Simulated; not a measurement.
All-electron atom: the mendelevium ion Md13+ in [Hg] 5f6 6p2. Calculated with a radial shooting solver on a logarithmic mesh with Libxc functionals: scalar-relativistic Kohn-Sham, BLYP, spin-polarised, spherical densities, finite nucleus; open shells are filled with parallel spins first (spin-orbit coupling, left out, can overturn this in heavy ions); Fermi nuclear charge, rms radius 5.89 fm (estimated from 0.836 A^(1/3) + 0.57 fm).

Normalised radial functions P(r) = r R(r), r in bohr:

r            5f up  6p down
0.0007593   0.0000   0.0028
0.00117     0.0000   0.0055
0.001787    0.0000   0.0106
0.002731    0.0000   0.0203
0.004207    0.0000   0.0386
0.006428    0.0001   0.0702
0.009822    0.0003   0.1204
0.01513     0.0013   0.1874
0.02312     0.0056   0.2379
0.03533     0.0221   0.1955
0.05441     0.0783  -0.0261
0.08315     0.2233  -0.2987
0.1271      0.4821  -0.1850
0.1957      0.6755   0.3621
0.2991      0.3535   0.2235
0.457      -0.5513  -0.5943
0.7039     -1.2024  -0.0873
1.076      -0.9112   1.0424
1.644      -0.2870   0.7501
2.532      -0.0251   0.1134
3.869      -0.0003   0.0024

5f up: eigenvalue -234.62 eV, 1 radial node at r = 0.360 bohr, <r> = 0.850 bohr, 90 % of the charge inside 1.26 bohr. 6p down (empty): eigenvalue -219.94 eV, 4 radial nodes at r = 0.0524, 0.148, 0.335, 0.724 bohr, <r> = 1.25 bohr, 90 % of the charge inside 1.75 bohr.

Time and hardware: the calculation behind this needed 0.34 s of wall time on one thread (processor not recorded).
